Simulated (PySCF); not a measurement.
Au(PF3)(CN), CAuF₃NP (singlet state).
Structure used (PBE0-D3(BJ)/def2-SVP), in Å, numbered top down from 1:
```
atom  x, y, z in Å
Au1   -0.0041    0.0192   -0.8634
P2    -0.0033   -0.0313    1.3833
F3    -1.1158    0.7793    2.1357
F4     1.2708    0.5078    2.1225
F5    -0.1548   -1.4230    2.0908
C6     0.0020    0.0647   -2.8532
N7     0.0053    0.0833   -4.0158
```

Computed, not measured: TDDFT CAM-B3LYP/def2-SVPD, vertical, gas phase, core orbitals frozen in the response, def2 core potentials past Kr in PySCF 2.14.0, density-fitted response routines. Spin–orbit coupling is left out.

Transition dipole moments from the ground state, in atomic units and in the frame of the coordinates above (overall signs are arbitrary), for the states with f of 0.002 or more among the lowest 10:

```tsv
state	E (eV)	μx	μy	μz
S1	5.745	0.364	0.529	0.013
S2	5.749	-0.508	0.376	0.008
S3	5.751	0.173	-0.011	0.000
S8	6.707	-0.404	-0.252	0.096
S9	6.707	-0.250	0.403	0.105
S10	6.729	0.042	-0.042	1.422
```

Problem. Work out the oscillator strengths.

Solution. f = (2/3) ΔE |μ|² with ΔE in hartree (27.2114 eV).

```csv
state,|μ|² (au),|μ| (D),f
S1,0.413,1.63,0.058
S2,0.399,1.61,0.056
S3,0.030,0.44,0.004
S8,0.236,1.23,0.039
S9,0.236,1.24,0.039
S10,2.025,3.62,0.334
```

Problem. Which bond between heavy atoms lies closest to the direction of the S10 transition dipole?

Solution. Au1–P2, Au1–C6 and C6–N7, at 2° from it; next P2–F4 and P2–F5 at 61°.

Problem. How is the summed strength of these states shared among x, y and z?

Solution. (2/3) Σ ΔE μα² gives 0.097 for x, 0.097 for y and 0.337 for z, 0.530 in all.

Problem. What peak molar absorption coefficient would the strongest computed level give as a lone Gaussian band 0.4 eV wide at half height?

Solution. ε(max) = 2.175×10⁸ f / FWHM, with the width in cm⁻¹. S10: 2.175×10⁸ × 0.3338 / 3226 ≈ 23000 L mol⁻¹ cm⁻¹.

S1/S2 and S8/S9 coincide within about 0.01 eV; within a degenerate level the directions of the single components are arbitrary.

All these states lie below the vertical ionisation energy of 11.39 eV (ΔSCF).

The TDDFT CAM-B3LYP/def2-SVPD run behind this (7 atoms in its input) needed 2 min (wall time) on one thread (processor not recorded).
